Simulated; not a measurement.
All-electron atom: Mt I in [Rn] 5f14 6d7 7s2 (a chosen configuration; the ground configuration is not known). Method: Dirac Kohn-Sham, PBE, spin-unpolarised, spherical densities, finite nucleus; open shells fill j = l - 1/2 first; Fermi nuclear charge, rms radius 6.02 fm (estimated from 0.836 A^(1/3) + 0.57 fm); computed with a radial shooting solver on a logarithmic mesh with Libxc functionals.

Spin-orbit splittings of the eigenvalues, e(l+1/2) - e(l-1/2), with zeta = 2 splitting/(2l+1) and mean radii in bohr:

2p: occ. 6; splitting (eV) 9296; zeta (eV) 6197; <r> j=l-1/2 0.03319; <r> j=l+1/2 0.04605
3p: occ. 6; splitting (eV) 2233; zeta (eV) 1489; <r> j=l-1/2 0.1038; <r> j=l+1/2 0.1267
3d: occ. 10; splitting (eV) 394.8; zeta (eV) 157.9; <r> j=l-1/2 0.1082; <r> j=l+1/2 0.1145
4p: occ. 6; splitting (eV) 628.9; zeta (eV) 419.3; <r> j=l-1/2 0.2364; <r> j=l+1/2 0.2786
4d: occ. 10; splitting (eV) 104.5; zeta (eV) 41.82; <r> j=l-1/2 0.2703; <r> j=l+1/2 0.2818
4f: occ. 14; splitting (eV) 30.39; zeta (eV) 8.683; <r> j=l-1/2 0.2615; <r> j=l+1/2 0.2669
5p: occ. 6; splitting (eV) 175.6; zeta (eV) 117.1; <r> j=l-1/2 0.4885; <r> j=l+1/2 0.5731
5d: occ. 10; splitting (eV) 25.24; zeta (eV) 10.10; <r> j=l-1/2 0.6109; <r> j=l+1/2 0.6372
5f: occ. 14; splitting (eV) 4.911; zeta (eV) 1.403; <r> j=l-1/2 0.7681; <r> j=l+1/2 0.7877
6p: occ. 6; splitting (eV) 33.36; zeta (eV) 22.24; <r> j=l-1/2 1.082; <r> j=l+1/2 1.330
6d: occ. 7; splitting (eV) 2.173; zeta (eV) 0.8693; <r> j=l-1/2 1.899; <r> j=l+1/2 2.090

Timing: the calculation behind this took 0.22 s of wall time on one thread (processor not recorded).
